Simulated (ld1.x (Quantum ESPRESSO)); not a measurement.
# Mo (Z = 42) ultrasoft: all-electron and pseudo phase curves

Mo, ultrasoft, made with ld1.x (Quantum ESPRESSO) 7.5 (PBEsol, fully relativistic). Core [Ar] 3d10, reference 4s2 4p6 4d4.5 5s0 5p0 (charge +1.5). Waves: 4s (bound): rcut 1.70, rcutus 1.95 bohr; 5s (bound, empty): rcut 1.70, rcutus 1.95 bohr; 4p (bound): rcut 1.60, rcutus 2.05 bohr; 5p (bound, empty): rcut 1.60, rcutus 2.05 bohr; 4d (bound): rcut 1.90, rcutus 2.45 bohr; 4d channel at 2.7 Ry: rcut 1.90, rcutus 2.45 bohr. Local part: all-electron potential smoothed inside 2.30 bohr (lloc = -2). Core correction: Bessel-smoothed model core, default radius (core density twice the valence density). Augmentation charge: built from norm-conserving waves at rcut, not smoothed further.

Open shells are filled in proportion to 2j + 1 (rel_dist='average').

The phase is arctan(r·u′/u) with u = r·R(r), unwrapped; energies in Ry, scanned from -8 to 5 Ry. A pole is an energy at which the radial function vanishes at the test radius. The pseudo phase is shifted by a multiple of π to meet the all-electron one at the reference energy, and phase errors are pseudo minus all-electron; the curves can meet again beyond the range given. Levels narrower than the energy grid can be missing from the lists of poles.

Task: For each channel, where are the poles, and over which energies does the pseudopotential scatter like the atom?

Result:

```csv
channel,radius (bohr),reference energy (Ry),"poles, all-electron","poles, pseudo",unbroken range about the reference energy with phases within 0.05 rad,phase error 1 Ry above the reference energy (rad)
s,2.63,-1.00,"-5.59, 1.78","-5.59, 3.28",not even at the reference energy,+0.649
p1/2,2.63,-0.67,"-3.77, 2.90","-3.77, -0.03",not even at the reference energy,-1.556
p3/2,2.63,-0.66,"-3.57, 3.08",-3.57,not even at the reference energy,+1.397
d3/2,2.63,-1.14,-0.68,-0.57,-1.3 to -0.5,+0.076
d5/2,2.63,-1.12,-0.65,-0.53,-1.3 to -0.5,+0.075
```

A Bessel basis up to 400 Ry misses an occupied level by 2.80 Ry, so cutoffs and ghosts were not judged.

Phases in the d5/2 channel:

```tsv
E (Ry)	all-electron	pseudo
-8.00	1.428	1.435
-7.52	1.423	1.430
-7.04	1.417	1.425
-6.56	1.411	1.420
-6.08	1.404	1.414
-5.60	1.395	1.407
-5.12	1.385	1.398
-4.64	1.373	1.388
-4.16	1.358	1.376
-3.68	1.338	1.360
-3.20	1.311	1.338
-2.72	1.270	1.304
-2.24	1.197	1.242
-1.76	1.002	1.071
-1.28	-0.355	-0.309
-0.80	-1.487	-1.462
-0.32	-1.680	-1.620
0.16	-1.789	-1.688
0.64	-1.904	-1.736
1.12	-2.092	-1.780
1.60	-2.545	-1.832
2.08	-3.563	-1.904
2.56	-4.197	-2.026
3.04	-4.430	-2.304
3.52	-4.542	-3.157
4.00	-4.609	-4.137
4.48	-4.655	-4.466
4.96	-4.691	-4.605
```

The calculation behind this took 3.1 s of wall time on one thread (processor not recorded).
